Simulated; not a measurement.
Input: A basis named .json is the Basis Set Exchange file of that set.

Input:
```yaml
crystal:
  periodic: [false, false, false]
  atoms:
    - {symbol: Cd, position_ang: [0.34110285, 0.02362310, 0.39285555]}
    - {symbol: Cl, position_ang: [1.14225306, 0.37527594, -1.98908894]}
    - {symbol: Cl, position_ang: [-2.10536699, -0.44197646, 0.87984973]}
basis:
  gaussian:
    orbitals: def2-QZVPP.json
hamiltonian:
  xc: {name: PBE0}
total_charge: -1
magnetization: {spin_polarized: true, initial_magnetization: 1}
```

What final total energy does it print?

-1088.06863 Eh (PBE0/def2-QZVPP). The basis has 228 functions.
